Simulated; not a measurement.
Question: Method: scalar-relativistic Kohn-Sham, LB94 model potential, spin-polarised, spherical densities, finite nucleus; open shells are filled with parallel spins first (spin-orbit coupling, left out, can overturn this in heavy ions); Fermi nuclear charge, rms radius of each element as measured or else 0.836 A^(1/3) + 0.57 fm; computed with a radial shooting solver on a logarithmic mesh with Libxc functionals. Response by self-consistent Sternheimer equations with the Hartree and adiabatic LDA kernel, the relativistic mass of each level held fixed and spin-orbit coupling left out. For heavy and open-shell atoms this level of theory can miss by tens of per cent. Rank Bk, Hs2+, Mg, Cr+, Te, Pb+, Te3+, Cl (NIST ground configurations) by static dipole polarisability, largest first.

Answer: Bk 91.98, Mg 60.26, Te 36.63, Pb+ 22.56, Hs2+ 17.11, Cl 14.94, Cr+ 10.28, Te3+ 9.531 bohr^3.

Run times: 8 timed runs behind this took 0.72 to 4.3 s of wall time each (median 2.4 s), on one thread (processor not recorded).
